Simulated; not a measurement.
Program: an electronic-structure code.

input.yaml

```yaml
crystal:
  periodic: [false, false, false]
  atoms:
    - { symbol: Si, position_ang: [0.083888, 0.052994, 0.029203] }
    - { symbol: Si, position_ang: [-0.006429, -0.004193, 2.298481] }
    - { symbol: H, position_ang: [-1.112416, -0.602239, 2.943836] }
    - { symbol: H, position_ang: [1.164698, -0.629134, 2.777315] }
    - { symbol: H, position_ang: [-0.027816, 1.336862, 2.720618] }
    - { symbol: "N", position_ang: [1.704464, 0.038675, -0.571769] }
    - { symbol: H, position_ang: [2.278131, 0.798937, -0.167643] }
    - { symbol: H, position_ang: [1.801502, 0.150482, -1.568558] }
    - { symbol: F, position_ang: [-0.697104, 1.33272, -0.449228] }
    - { symbol: F, position_ang: [-0.662403, -1.084237, -0.84754] }
basis:
  gaussian: { orbitals: STO-3G }
hamiltonian:
  xc: hf
md:
  timestep: -0.5
  n_steps: 25
  ensemble: nve
  temperature: 2000.0
  initial_velocities: maxwell_boltzmann
  seed: 76858
```

Command:

```bash
$ dft run input.yaml --threads 1 --pin off --max-ram 2048MiB --backend cpu --events-out ev --progress --plain --runs-dir out
```

What happens when this is run?

The program refused the input.

```
Error: invalid value for `md.timestep`: must be finite and > 0; got -0.5 fs
```

Time and hardware: the run behind this (10 atoms in its input) lasted 0.02 s of wall time on one thread of Arm Neoverse V2. The host was shared, and the program was a development build.
